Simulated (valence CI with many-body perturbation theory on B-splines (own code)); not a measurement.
The numbers below are computed, except where a source is named.
# Energy levels of Cn⁹⁸⁺

Method: configuration interaction combined with many-body perturbation theory (CI+MBPT): four valence electrons over a frozen Dirac-Fock core [Ne], radial functions for each j: 11 s, 11 p, 10 d, 8 f, 5 g, 2 h, with the one-electron correlation potential Σ1, the two-electron term Σ2, the three-electron term Σ3, Breit, model QED; selected CI, second order for the rest, scaled by the run's own slope (own B-spline code, finite nucleus).

The last digits are not significant, and no measured levels were compared; by estimate large intervals hold to a few tenths of a per cent, small ones and those within an open d or f shell to about a per cent. Among the levels kept, up to 890 cm⁻¹ of a level comes from second order outside the variational space, and about a tenth of that is noise between levels of different J, which matters for small intervals. The start configuration was taken from a lighter ion of the sequence.

Levels 1 to 45 of 187, with energies above the lowest level, (3s^2 3p1/2^2) J=0. "Leading %" is the weight of the configuration and term that name the level; weights of strongly mixed levels are sums over their largest components and can fall short. In the jj column 3d3/2^4 stands for four electrons in 3d with j = 3/2.

```
No.  Configuration  Term  J  E (× 10³ cm⁻¹)  Leading %  Second component                    Leading jj
  1         3s²3p²    ³P  0            0.00         67    33 % 3s²3p² ¹S          3s^2 3p1/2^2 (100 %)
  2         3s²3p²    ³P  1           24057        100                        3s^2 3p1/2 3p3/2 (100 %)
  3         3s²3p²    ¹D  2           24160         66    34 % 3s²3p² ³P      3s^2 3p1/2 3p3/2 (100 %)
  4          3s3p³   ³P°  2           26724         48    23 % 3s3p³ ⁵S°       3s 3p1/2^2 3p3/2 (97 %)
  5          3s3p³   ¹P°  1           27010         23    20 % 3s3p³ ³D°       3s 3p1/2^2 3p3/2 (70 %)
  6        3s²3p3d   ³F°  2           27064         73  19 % 3s²3p3d ¹D°       3s^2 3p1/2 3d3/2 (97 %)
  7        3s²3p3d   ³D°  1           27829         36  23 % 3s²3p3d ¹P°       3s^2 3p1/2 3d3/2 (70 %)
  8        3s3p²3d    ³D  1           29809         49   33 % 3s3p²3d ⁵F      3s 3p1/2^2 3d3/2 (100 %)
  9        3s3p²3d    ³D  2           29922         30   16 % 3s3p²3d ³F      3s 3p1/2^2 3d3/2 (100 %)
 10        3s²3p3d   ³P°  2           31744         48  35 % 3s²3p3d ³D°      3s^2 3p1/2 3d5/2 (100 %)
 11        3s²3p3d   ³F°  3           31785         46  32 % 3s²3p3d ¹F°      3s^2 3p1/2 3d5/2 (100 %)
 12        3s3p²3d    ³D  3           34422         40   16 % 3s3p²3d ⁵D      3s 3p1/2^2 3d5/2 (100 %)
 13        3s3p²3d    ³D  2           34638         27   23 % 3s3p²3d ³F      3s 3p1/2^2 3d5/2 (100 %)
 14         3s²3p²    ³P  2           48367         66    33 % 3s²3p² ¹D           3s^2 3p3/2^2 (99 %)
 15         3s²3p²    ¹S  0           48646         66    33 % 3s²3p² ³P           3s^2 3p3/2^2 (99 %)
 16          3s3p³   ³D°  2           50612         50    43 % 3s3p³ ⁵S°       3s 3p1/2 3p3/2^2 (94 %)
 17          3s3p³   ³D°  3           50885         95                         3s 3p1/2 3p3/2^2 (95 %)
 18          3s3p³   ³P°  0           50982         77  22 % 3s²3p3d ³P°       3s 3p1/2 3p3/2^2 (77 %)
 19          3s3p³   ¹D°  2           51150         46  20 % 3s²3p3d ³D°       3s 3p1/2 3p3/2^2 (60 %)
 20          3s3p³   ³P°  1           51200         22    19 % 3s3p³ ³S°       3s 3p1/2 3p3/2^2 (68 %)
 21          3s3p³   ³P°  1           51417         36    25 % 3s3p³ ³S°       3s 3p1/2 3p3/2^2 (99 %)
 22        3s²3p3d   ³F°  3           51680         50  38 % 3s²3p3d ¹F°       3s^2 3p3/2 3d3/2 (95 %)
 23        3s²3p3d   ³P°  0           51858         77    22 % 3s3p³ ³P°       3s^2 3p3/2 3d3/2 (77 %)
 24        3s²3p3d   ³P°  1           51859         36  27 % 3s²3p3d ³D°       3s^2 3p3/2 3d3/2 (67 %)
 25          3s3p³   ¹D°  2           51880         31  30 % 3s²3p3d ³D°       3s^2 3p3/2 3d3/2 (54 %)
 26        3s3p²3d    ⁵F  2           53473         36   16 % 3s3p²3d ³F   3s 3p1/2 3p3/2 3d3/2 (89 %)
 27        3s3p²3d    ⁵D  0           53541         77   14 % 3s3p²3d ³P   3s 3p1/2 3p3/2 3d3/2 (97 %)
 28        3s3p²3d    ⁵D  1           53566         47   24 % 3s3p²3d ⁵F  3s 3p1/2 3p3/2 3d3/2 (100 %)
 29        3s3p²3d    ⁵F  3           53644         38   36 % 3s3p²3d ³F  3s 3p1/2 3p3/2 3d3/2 (100 %)
 30        3s3p²3d    ³G  4           53884         34   24 % 3s3p²3d ¹G   3s 3p1/2 3p3/2 3d3/2 (99 %)
 31            3p⁴    ³P  2           53908         33       17 % 3p⁴ ¹D        3p1/2^2 3p3/2^2 (50 %)
 32        3s3p²3d    ³F  2           54054         49    11 % 3s²3d² ³F   3s 3p1/2 3p3/2 3d3/2 (83 %)
 33            3p⁴    ¹S  0           54132         36       19 % 3p⁴ ³P        3p1/2^2 3p3/2^2 (55 %)
 34        3s3p²3d    ¹F  3           54201         28   25 % 3s3p²3d ³G  3s 3p1/2 3p3/2 3d3/2 (100 %)
 35        3s3p²3d    ³D  1           54285         29   13 % 3s3p²3d ⁵F  3s 3p1/2 3p3/2 3d3/2 (100 %)
 36        3s3p²3d    ³F  3           54307         26   21 % 3s3p²3d ³G  3s 3p1/2 3p3/2 3d3/2 (100 %)
 37        3s3p²3d    ³D  1           54326         33   24 % 3s3p²3d ⁵P  3s 3p1/2 3p3/2 3d3/2 (100 %)
 38        3s3p²3d    ³D  2           54405         17       12 % 3p⁴ ³P   3s 3p1/2 3p3/2 3d3/2 (82 %)
 39         3s²3d²    ³F  2           54685         22   19 % 3s3p²3d ³F   3s 3p1/2 3p3/2 3d3/2 (49 %)
 40        3s3p²3d    ³D  1           54753         34   28 % 3s3p²3d ¹P  3s 3p1/2 3p3/2 3d3/2 (100 %)
 41         3s²3d²    ³P  0           54807         24       23 % 3p⁴ ¹S           3s^2 3d3/2^2 (37 %)
 42         3s²3d²    ³F  2           55235         34   15 % 3s3p²3d ³F           3s^2 3d3/2^2 (48 %)
 43         3s²3d²    ³P  0           55587         35   31 % 3s3p²3d ³P           3s^2 3d3/2^2 (56 %)
 44        3s²3p3d   ³F°  4           55745         99                         3s^2 3p3/2 3d5/2 (99 %)
 45        3s²3p3d   ¹D°  2           55897         45  42 % 3s²3p3d ³P°       3s^2 3p3/2 3d5/2 (99 %)
```

The ionisation energy to 3s²3p ²P°1/2 of the next ion comes out as 19338 eV. All 187 levels together are meant to be complete up to 84708 × 10³ cm⁻¹.

Timing: the calculation behind this needed 2.2 min of wall time on one thread of Arm Neoverse V2. The host was shared with other jobs, which can slow a run.
